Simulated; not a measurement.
`CBB(C)[SiH3]` + ethylene → `C=CB(C)[SiH3]` + `BC`  (formal exchange of groups at a B–B bond)

Gas-phase electronic energies from the program, PBE0-D4/def2-TZVP geometries. CBS: MP2 limit from def2 TZ/QZ plus the TZ coupled-cluster correction, frozen cores. This one scheme is used for every species. Functionals use def2-TZVPP. B3LYP here is the variant with VWN-RPA as its local correlation; programs differ in this. Each species was taken in one conformer, which may not be the lowest.

`CBB(C)[SiH3]`:

```xyz
15

C     2.324   -0.192    0.146
B     0.965    0.288    0.761
B    -0.482    0.387    0.027
C    -1.205    1.514   -0.776
Si   -1.439   -1.407    0.215
H     2.781   -0.985    0.747
H     3.020    0.656    0.221
H     2.294   -0.507   -0.898
H     0.962    0.511    1.951
H    -0.876    1.350   -1.815
H    -2.296    1.460   -0.795
H    -0.893    2.528   -0.517
H    -2.712   -1.214    0.970
H    -1.785   -1.917   -1.145
H    -0.659   -2.471    0.908
```

`C=C`:

Cartesian coordinates in Å:
```
C 0.556 0.070 -0.351
C -0.556 -0.070 0.351
H 0.671 0.861 -1.084
H 1.399 -0.601 -0.222
H -0.671 -0.861 1.084
H -1.399 0.601 0.222
```

`C=CB(C)[SiH3]`:

Z-matrix (Å, degrees):
```
C
B 1 1.562
H 1 1.101 2 105.9
H 1 1.093 2 115.6 3 117.9
H 1 1.094 2 113.5 3 -114.5
C 2 1.548 1 122.4 3 -105.0
Si 2 2.029 1 118.7 3 76.2
C 6 1.337 2 122.2 1 -27.6
H 6 1.089 2 120.4 1 159.7
H 7 1.492 2 113.5 1 -154.5
H 7 1.492 2 112.8 1 -31.4
H 7 1.495 2 108.4 1 86.7
H 8 1.086 6 121.5 2 5.3
H 8 1.087 6 122.5 2 -172.9
```

`BC`:

```xyz
7

B    -0.630    0.601    0.122
C     0.426   -0.514   -0.079
H    -1.253    1.033   -0.807
H    -0.800    1.102    1.197
H     0.257   -1.165   -0.938
H     1.350    0.049   -0.306
H     0.651   -1.105    0.810
```

Q: Is it downhill or uphill in electronic energy at CCSD(T)/CBS, and by how much? (Estimate.)

A: Computed: Downhill: ΔE = -21.5 kJ/mol.

Q: What do these levels give: PBE-D4, r2SCAN-D4, B3LYP-D4, B2PLYP, r2SCAN, B3LYP, HF/def2-TZVPP, MP2/def2-TZVPP, SCS-MP2/def2-TZVPP, HF/def2-QZVPP, SCS-MP2/def2-QZVPP, MP2/CBS(def2)? (Estimate.)

A: Computed: PBE-D4 -9.0, r2SCAN-D4 -13.3, B3LYP-D4 -18.5, B2PLYP -22.5, r2SCAN -13.3, B3LYP -17.5, HF/def2-TZVPP -31.4, MP2/def2-TZVPP -29.5, SCS-MP2/def2-TZVPP -30.0, HF/def2-QZVPP -31.4, SCS-MP2/def2-QZVPP -29.1, MP2/CBS(def2) -28.1 kJ/mol.

Largest T1 diagnostic among the species: 0.013.

From PBE to PBE0 (25 % exact exchange), in def2-TZVPP and without D4, ΔE moves by −5.2 kJ/mol.

Wall times of runs on species here (6 to 15 atoms): PBE0-D4/def2-TZVPP single point (4 runs), 0.5 to 3.9 s each on 2 to 4 threads; r2SCAN-D4/def2-TZVPP single point (4 runs), 1.1 to 6 s each on 2 to 4 threads; B3LYP-D4/def2-TZVPP single point (4 runs), 0.85 to 6.5 s each on 2 to 4 threads; PBE0-D4/def2-TZVP vibrational analysis (2 runs), 12 to 38 s each on 2 threads; MP2/def2-QZVPP single point (2 runs), 37 to 38 s each on 4 threads; CCSD(T)/def2-TZVPP single point (4 runs), 2.7 s to 17 min each on 2 to 4 threads. They ran on various AMD EPYC and Arm Neoverse processors (where recorded). Some hosts were shared with other jobs. The program was a development build.
